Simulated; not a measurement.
A nudged elastic band was laid between two geometries of C₂H₅ClZn (9 atoms, charge 0, multiplicity 1).

Theory: RKS PBE-D4/def2-mTZVP.

```yaml
movable_images: 7
climbing_image: yes
spring: 5.0 eV/Å²
optimiser: quadratic models (default)
start_path: through a guess of the saddle point
force_threshold: 0.05 eV/Å
iteration_limit: 60
end_points: relaxed
```

Initial state:

```xyz
9
Properties=species:S:1:pos:R:3
Zn 0.144 1.482 1.012
C 0.625 0.061 -0.234
C -0.489 -0.963 -0.483
H -0.799 -1.473 0.440
Cl -0.393 3.027 2.377
H 1.525 -0.432 0.167
H 0.932 0.542 -1.176
H -0.157 -1.744 -1.188
H -1.388 -0.500 -0.915
```

Final state:

```xyz
9
Properties=species:S:1:pos:R:3
Zn -0.810 0.397 1.511
C 0.892 0.129 -0.737
C -0.107 -0.745 -0.918
H -1.684 -0.854 1.744
Cl 0.119 2.320 1.752
H 1.816 -0.150 -0.225
H 0.838 1.155 -1.101
H -0.045 -1.777 -0.567
H -1.018 -0.475 -1.459
```

What changes between the two ends?

Bonds broken: Zn1–C2, C3–H4. Bonds formed: Zn1–H4. C2H5ClZn becomes C2H4 + ClHZn.

What energy profile does the band end with?

The run converged. The highest image is number 5 of 0 to 8, 2.30 eV above the first end and 1.12 eV above the last; the last end lies 1.17 eV above the first. Neighbouring images differ by up to 1.4 eV, so the band resolves the path poorly. A vibrational analysis at the climbing image gives one clearly imaginary mode, 766i cm⁻¹: a first-order saddle point. The orbitals stay closed-shell, which can raise the energy where a bond breaks towards radicals; this wasn't checked here.

| image | path coordinate (Å) | energy (eV) | Zn1–C2 (Å) | C3–H4 (Å) | Zn1–H4 (Å) |
| --- | --- | --- | --- | --- | --- |
| 0 | 0.00 | 0.00 | 1.95 | 1.10 | 3.15 |
| 1 | 0.60 | 0.03 | 1.95 | 1.10 | 2.99 |
| 2 | 1.19 | 0.11 | 1.94 | 1.10 | 2.86 |
| 3 | 1.79 | 0.17 | 1.94 | 1.10 | 2.66 |
| 4 | 2.38 | 0.91 | 1.92 | 1.19 | 2.08 |
| 5 | 2.98 | 2.30 | 2.08 | 1.70 | 1.71 |
| 6 | 3.74 | 1.53 | 2.58 | 2.37 | 1.55 |
| 7 | 4.51 | 1.19 | 2.83 | 2.88 | 1.54 |
| 8 | 5.28 | 1.17 | 2.83 | 3.10 | 1.54 |

What is the geometry of the highest image?


```xyz
9
Properties=species:S:1:pos:R:3:forces:R:3
Zn -0.263 0.799 0.970 0.00 -0.02 -0.02
C 0.872 0.050 -0.599 -0.01 0.02 0.00
C -0.304 -0.769 -0.517 0.02 0.01 0.02
H -1.444 -0.399 0.690 0.01 0.00 0.00
Cl -0.296 2.325 2.458 0.00 0.00 0.00
H 1.816 -0.355 -0.233 0.00 0.00 0.00
H 0.941 0.786 -1.400 0.00 0.00 0.00
H -0.227 -1.778 -0.108 -0.02 -0.01 0.00
H -1.094 -0.660 -1.262 0.01 0.00 -0.01
```

The run took 2.1 min on 2 threads of AMD EPYC 9R14 (Zen 4) (shared host), peak memory 0.23 GiB.
